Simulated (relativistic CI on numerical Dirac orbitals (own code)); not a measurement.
**Level scheme of Fl107+**

Computed by Dirac-Coulomb-Breit CI, separate exchange-only KLI orbitals for each configuration, model QED, unscaled Slater integrals (own radial code, finite nucleus).

Configurations in the expansion (outside the closed core 1s2): 2s2 2p3, 2s 2p4, 2p5, 2s2 2p2 3s, 2s2 2p2 3p, 2s2 2p2 3d, 2p4 3s, 2s 2p3 3s, 2p4 3p, 2s2 2p2 4s, 2p4 3d, 2s 2p3 3p, 2s2 2p2 4p, 2s2 2p 3s2, 2s2 2p2 4d, 2s2 2p2 4f. Levels of other configurations are missing.

The lowest level is 2s2 2p3 2P°_3/2, with 50 % of that term; Hund's rules for 2s2 2p3 give 4S° with J = 3/2, of which the calculation keeps J, while another term leads.

| No. | Configuration | Term | J | E (eV) | % | Landé g | Lifetime (s) |
| --- | --- | --- | --- | --- | --- | --- | --- |
| 1 | 2s2 2p3 | 2P° | 3/2 | 0.0 | 50 | 1.246 |  |
| 2 | 2s2 2p3 | 4S° | 3/2 | 12338.6 | 56 | 1.389 | 7.14e-14 |
| 3 | 2s2 2p3 | 2D° | 5/2 | 12348.3 | 100 | 1.098 | 3.41e-13 |
| 4 | 2s2 2p3 | 2P° | 1/2 | 12468.0 | 100 | 0.517 | 1.33e-13 |
| 5 | 2s 2p4(3P) | 4P | 5/2 | 12952.9 | 67 | 1.368 | 2.65e-15 |
| 6 | 2s 2p4(1S) | 2S | 1/2 | 13163.8 | 66 | 1.863 | 8.12e-16 |
| 7 | 2s 2p4(3P) | 2P | 3/2 | 13168.1 | 55 | 1.121 | 4.19e-16 |
| 8 | 2p2(3P) 3s | 4P | 1/2 | 19494.3 | 45 | 1.944 | 4.09e-16 |
| 9 | 2p2(1S) 3p | 2P° | 1/2 | 19680.8 | 48 | 0.606 | 2.82e-14 |
| 10 | 2p2(1S) 3p | 2P° | 3/2 | 23327.8 | 37 | 1.294 | 4.73e-15 |
| 11 | 2p2(1S) 3d | 2D | 3/2 | 23468.1 | 44 | 0.760 | 6.05e-16 |
| 12 | 2p2(1S) 3d | 2D | 5/2 | 24177.6 | 38 | 1.164 | 1.12e-16 |
| 13 | 2s2 2p3 | 2P° | 3/2 | 24902.1 | 50 | 1.241 | 2.24e-14 |
| 14 | 2s 2p4(3P) | 4P | 3/2 | 25390.3 | 88 | 1.551 | 8.29e-16 |
| 15 | 2s 2p4(1D) | 2D | 5/2 | 25422.5 | 67 | 1.218 | 8.40e-16 |
| 16 | 2s 2p4(1D) | 2D | 3/2 | 25581.8 | 59 | 0.921 | 3.54e-16 |
| 17 | 2s 2p4(3P) | 2P | 1/2 | 25586.3 | 66 | 1.289 | 3.51e-16 |
| 18 | 2p5 | 2P° | 3/2 | 26273.6 | 99 | 1.244 | 2.80e-16 |
| 19 | 2p2(3P) 4s | 4P | 1/2 | 30076.3 | 45 | 1.970 | 6.00e-16 |
| 20 | 2p2(1S) 4p | 2P° | 1/2 | 30150.4 | 48 | 0.634 | 1.00e-15 |
| 21 | 2p2(1S) 4p | 2P° | 3/2 | 31639.4 | 37 | 1.311 | 4.17e-15 |
| 22 | 2p2(1S) 4d | 2D | 3/2 | 31694.9 | 44 | 0.777 | 8.12e-16 |
| 23 | 2p2(3P) 3s | 4P | 3/2 | 31887.1 | 88 | 1.607 | 7.13e-16 |
| 24 | 2p2(1D) 3s | 2D | 5/2 | 31894.3 | 66 | 1.238 | 5.94e-16 |
| 25 | 2p2(3P) 3s | 2P | 1/2 | 31905.5 | 67 | 1.251 | 3.10e-16 |
| 26 | 2p2(1D) 3s | 2D | 3/2 | 31912.4 | 64 | 0.877 | 3.26e-16 |
| 27 | 2p2(1S) 4d | 2D | 5/2 | 31999.5 | 38 | 1.180 | 2.62e-16 |
| 28 | 2p2(1S) 4f | 2F° | 5/2 | 32018.8 | 42 | 0.838 | 4.88e-16 |
| 29 | 2p2(3P) 3p | 4P° | 1/2 | 32060.7 | 50 | 1.695 | 2.99e-14 |
| 30 | 2p2(3P) 3p | 4D° | 3/2 | 32062.0 | 51 | 1.063 | 3.04e-14 |
| 31 | 2p2(1D) 3p | 2F° | 5/2 | 32065.1 | 51 | 0.971 | 1.79e-14 |
| 32 | 2p2(1S) 4f | 2F° | 7/2 | 32155.1 | 39 | 1.123 | 5.07e-16 |
| 33 | 2p2(3P) 3p | 2P° | 3/2 | 32198.8 | 43 | 1.243 | 1.15e-14 |
| 34 | 2s 2p3(2P°)<3P°> 3s | 4P° | 5/2 | 32435.9 | 50 | 1.509 | 8.17e-16 |
| 35 | 2s 2p3(2P°)<3P°> 3s | 2P° | 3/2 | 32504.7 | 34 | 1.343 | 3.39e-16 |
| 36 | 2s 2p3(2P°)<1P°> 3s | 2P° | 1/2 | 32628.1 | 44 | 0.800 | 2.26e-16 |
| 37 | 2s 2p3(2P°)<3P°> 3p | 2D | 5/2 | 32631.9 | 28 | 1.243 | 2.27e-16 |
| 38 | 2s 2p3(2P°)<3P°> 3p | 4P | 3/2 | 32642.0 | 30 | 1.563 | 5.66e-16 |
| 39 | 2s 2p3(2P°)<1P°> 3s | 2P° | 3/2 | 32661.0 | 42 | 1.321 | 3.79e-16 |
| 40 | 2s 2p3(2P°)<1P°> 3p | 2P | 1/2 | 32809.4 | 37 | 1.243 | 1.69e-16 |
| 41 | 2s 2p3(2P°)<1P°> 3p | 2D | 3/2 | 32810.2 | 37 | 0.923 | 2.39e-16 |
| 42 | 2p2(3P) 3p | 4D° | 5/2 | 35705.2 | 49 | 1.376 | 4.51e-15 |
| 43 | 2p2(1D) 3p | 2F° | 7/2 | 35708.5 | 66 | 1.162 | 4.52e-15 |
| 44 | 2p2(1D) 3p | 2P° | 1/2 | 35709.0 | 38 | 1.530 | 4.52e-15 |
| 45 | 2p2(3P) 3p | 2D° | 3/2 | 35710.2 | 51 | 1.025 | 4.51e-15 |

Energies count from the lowest computed level; ° marks odd parity; lifetimes are radiative, by E1, M1, E2, M2 decay to levels of this space only. Percentages are summed over parent terms; the parents shown are those of the largest component, closed shells are left out there, and <> holds an intermediate term.

The mean weight of the leading LS term, summed over parents, in these 45 levels is 54 %, and that of the leading jj configuration (from the same eigenvectors) 100 %, so jj coupling describes them better and the LS labels are nominal.

At this charge energies of transitions that change n are usually good to better than 1 %, and those within a shell (Δn = 0) to a few per cent.

LS names give the leading component of a level, which can be under half, so a name can repeat, a term be missing and a line seem to break the LS rules.

The run behind this took 0.7 s of wall time on one thread (processor not recorded).
